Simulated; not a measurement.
Start from `Cl[CH2][SnH3]` and change one atom or group to get `C#C[CH](Cl)[SnH3]`.

PBE0-D4/def2-TZVP geometries, multiplicity 1.

Elements past krypton have def2 core potentials.

```tsv
property	`Cl[CH2][SnH3]`
HOMO–LUMO gap (PBE0/def2-TZVPP) / eV	7.49
size of the dipole moment (B3LYP/def2-TZVPP) / D	1.65
HOMO–LUMO gap (B3LYP/def2-TZVPP) / eV	7.00
HOMO energy (B3LYP/def2-TZVPP) / eV	-7.48
LUMO energy (B3LYP/def2-TZVPP) / eV	-0.48
HOMO energy (PBE/def2-TZVPP) / eV	-6.46
```

(1) What does the change do to each property? (Best estimate.)

Answers

(1) The calculation gave: 
| property | `C#C[CH](Cl)[SnH3]` | shift |
| --- | --- | --- |
| HOMO–LUMO gap (PBE0/def2-TZVPP) / eV | 6.82 | -0.67 |
| size of the dipole moment (B3LYP/def2-TZVPP) / D | 1.68 | 0.03 |
| HOMO–LUMO gap (B3LYP/def2-TZVPP) / eV | 6.38 | -0.62 |
| HOMO energy (B3LYP/def2-TZVPP) / eV | -7.13 | 0.35 |
| LUMO energy (B3LYP/def2-TZVPP) / eV | -0.75 | -0.27 |
| HOMO energy (PBE/def2-TZVPP) / eV | -6.20 | 0.26 |

With PBE0 the HOMO rises by 0.37 eV and the LUMO falls by 0.29 eV, so the gap narrows by about 0.66 eV. PBE moves the HOMO by 0.26 eV and ωB97M-V by 0.44 eV. Dipoles are sizes alone; their direction can turn.

B3LYP here is the variant with VWN-RPA as its local correlation; programs differ in this.

Positive LUMOs are unbound, so they and the gaps depend on the basis.

Wall times of runs on species here (8 to 10 atoms): PBE0-D4/def2-TZVPP single point (2 runs), 2.7 to 2.9 s each on 2 to 4 threads; B97M-V/def2-TZVPP single point, 9 s on 2 threads; PBE0-D4/def2-TZVP relaxation (2 runs), 23 to 35 s each on 2 to 4 threads; PBE0-D4/def2-TZVP vibrational analysis, 1.7 min on 2 threads. The processor was Arm Neoverse V2. The hosts were shared with other jobs. The program was a development build.
